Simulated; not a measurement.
Basis sets compared for trans-[CrF2(en)2]+ (C₄H₁₆CrF₂N₄⁺). The state is a quartet with charge 1. Geometry PBE-D4/def2-SVP. The program on 2 threads of AMD EPYC 7R13 on a shared host and a share (18 GiB) of an NVIDIA H100 80GB HBM3; times are rough, and most runs start from earlier orbitals.

Cartesian coordinates in Å:
```
C -0.102 -1.867 2.238
C -1.044 -0.733 2.624
C 0.725 1.943 -2.051
C 0.423 0.657 -2.810
Cr -0.001 0.000 0.000
F -1.749 -0.214 -0.528
F 1.748 0.214 0.527
N -0.065 -1.958 0.758
N -0.577 0.506 1.955
N -0.071 1.942 -0.799
N 0.711 -0.490 -1.915
H -0.951 -2.338 0.388
H 0.702 -2.574 0.452
H -0.416 -2.820 2.714
H 0.930 -1.640 2.579
H -2.067 -0.942 2.250
H -1.099 -0.624 3.727
H 0.294 0.855 2.388
H -1.289 1.246 2.026
H -1.074 2.092 -0.997
H 0.247 2.689 -0.166
H 0.518 2.832 -2.683
H 1.795 1.973 -1.759
H -0.655 0.609 -3.068
H 1.003 0.613 -3.756
H 1.728 -0.607 -1.779
H 0.337 -1.363 -2.313
```

Single mean-field runs in def2-TZVP are fitted with def2-universal-jkfit.

| level | functions | energy (Eh) | HOMO (eV) | LUMO (eV) | wall time |
| --- | --- | --- | --- | --- | --- |
| PBE-D4/def2-SVP | 251 | -1623.7898 | -7.83 | -5.92 | 3.9 s |
| PBE0-D4/def2-SVP | 251 | -1623.8465 | -10.66 | -4.62 | 5.5 s |

(1) Estimate the rows for PBE-D4/def2-TZVP (with forces), PBE0-D4/def2-TZVP.

Results:

(1) 
```json
{"level": "PBE-D4/def2-TZVP (with forces)", "functions": "451", "energy (Eh)": "-1624.6074", "HOMO (eV)": "-7.95", "LUMO (eV)": "-6.00", "wall time": "5.5 s"}
{"level": "PBE0-D4/def2-TZVP", "functions": "451", "energy (Eh)": "-1624.6549", "HOMO (eV)": "-10.71", "LUMO (eV)": "-4.51", "wall time": "3.4 s"}
```
